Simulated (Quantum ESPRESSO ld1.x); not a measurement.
Input file for ld1.x (Quantum ESPRESSO 7.5):

```
 &input
    atom='U',
    iswitch=1,
    rel=1,
    lsd=1,
    dft='PZ',
    config='[Ar] 3d6 4s0 4p0',
    verbosity='high',
    prefix='ld1',
    max_out_wfc=37,
    file_charge='ld1.rho',
 /
```

Standard output:

```
     Program LD1 v.7.5 starts

     --------------------------- All-electron run ----------------------------

     scalar relativistic calculation

     atomic number is 92.00
     dft =PZ   lsd =1 sic =0 latt =0  beta=0.20 tr2=1.0E-14
     Exchange-correlation= PZ
                           (   1   1   0   0   0   0   0)
     mesh =2141 r(mesh) =  99.30654 a.u. xmin = -8.00 dx = 0.00800
     1 Ry =  13.60569312 eV, c = 137.03599908

     n l     nl                  e(Ry)          e(Ha)          e(eV)
     1 0     1S 1( 1.00)   -8895.435115603   -4447.717557801-121028.5603784
     2 0     2S 1( 1.00)   -1954.445696650    -977.222848325 -26591.5883742
     2 1     2P 1( 3.00)   -1684.977706726    -842.488853363 -22925.2895968
     3 0     3S 1( 1.00)    -731.197381408    -365.598690704  -9948.4471838
     3 1     3P 1( 3.00)    -654.781541419    -327.390770709  -8908.7567151
     3 2     3D 1( 5.00)    -595.924511178    -297.962255589  -8107.9660236
     4 0     4S 1( 0.00)    -373.825989600    -186.912994800  -5086.1616959
     4 1     4P 1( 0.00)    -344.011366943    -172.005683472  -4680.5130895
     1 0     1S 2( 1.00)   -8895.375581471   -4447.687790736-121027.7503753
     2 0     2S 2( 1.00)   -1952.718770396    -976.359385198 -26568.0923455
     2 1     2P 2( 3.00)   -1683.471098238    -841.735549119 -22904.7911441
     3 0     3S 2( 1.00)    -729.117334040    -364.558667020  -9920.1466976
     3 1     3P 2( 3.00)    -652.766273265    -326.383136633  -8881.3375951
     3 2     3D 2( 1.00)    -593.449819408    -296.724909704  -8074.2961268
     4 0     4S 2( 0.00)    -373.065748035    -186.532874017  -5075.8180825
     4 1     4P 2( 0.00)    -343.294066108    -171.647033054  -4670.7537144

     final scf error:  5.3E-15 reached in  21 iterations

     Etot =  -46371.108049 Ry,  -23185.554024 Ha, -630911.065882 eV
     Total magnetization:    4.00 Bohr mag.

     Ekin =   56044.885433 Ry,   28022.442717 Ha,  762529.512320 eV
     Encl = -107666.585088 Ry,  -53833.292544 Ha,-1464878.516308 eV
     Eh   =    5789.748161 Ry,    2894.874080 Ha,   78773.536731 eV
     Exc  =    -539.156554 Ry,    -269.578277 Ha,   -7335.598626 eV

     normalization and overlap integrals

     s(1S/1S) =  1.000000  <r> =   0.0136  <r2> =    0.0003  r(max) =   0.0081
     s(1S/2S) = -0.054367
     s(1S/3S) = -0.024612
     s(1S/4S) = -0.014488
     s(2S/2S) =  1.000000  <r> =   0.0571  <r2> =    0.0039  r(max) =   0.0481
     s(2S/3S) = -0.016256
     s(2S/4S) = -0.009013
     s(2P/2P) =  1.000000  <r> =   0.0531  <r2> =    0.0035  r(max) =   0.0410
     s(2P/3P) = -0.012327
     s(2P/4P) = -0.006674
     s(3S/3S) =  1.000000  <r> =   0.1427  <r2> =    0.0233  r(max) =   0.1340
     s(3S/4S) = -0.006953
     s(3P/3P) =  1.000000  <r> =   0.1452  <r2> =    0.0244  r(max) =   0.1351
     s(3P/4P) = -0.005944
     s(3D/3D) =  1.000000  <r> =   0.1304  <r2> =    0.0197  r(max) =   0.1097
     s(4S/4S) =  1.000000  <r> =   0.2747  <r2> =    0.0850  r(max) =   0.2753
     s(4P/4P) =  1.000000  <r> =   0.2842  <r2> =    0.0916  r(max) =   0.2866
     s(1S/1S) =  1.000000  <r> =   0.0136  <r2> =    0.0003  r(max) =   0.0081
     s(1S/2S) = -0.054399
     s(1S/3S) = -0.024565
     s(1S/4S) = -0.014458
     s(2S/2S) =  1.000000  <r> =   0.0570  <r2> =    0.0039  r(max) =   0.0481
     s(2S/3S) = -0.016240
     s(2S/4S) = -0.009006
     s(2P/2P) =  1.000000  <r> =   0.0531  <r2> =    0.0035  r(max) =   0.0410
     s(2P/3P) = -0.012312
     s(2P/4P) = -0.006670
     s(3S/3S) =  1.000000  <r> =   0.1429  <r2> =    0.0233  r(max) =   0.1340
     s(3S/4S) = -0.006929
     s(3P/3P) =  1.000000  <r> =   0.1454  <r2> =    0.0245  r(max) =   0.1362
     s(3P/4P) = -0.005922
     s(3D/3D) =  1.000000  <r> =   0.1306  <r2> =    0.0197  r(max) =   0.1097
     s(4S/4S) =  1.000000  <r> =   0.2751  <r2> =    0.0853  r(max) =   0.2753
     s(4P/4P) =  1.000000  <r> =   0.2847  <r2> =    0.0919  r(max) =   0.2866

     ------------------------ End of All-electron run ------------------------
```

Run on one thread of a shared host, so times are rough (Intel(R) Xeon(R) Processor @ 2.60GHz): 0.61 s of CPU time, 0.69 s wall, 21 iterations on 2141 mesh points.
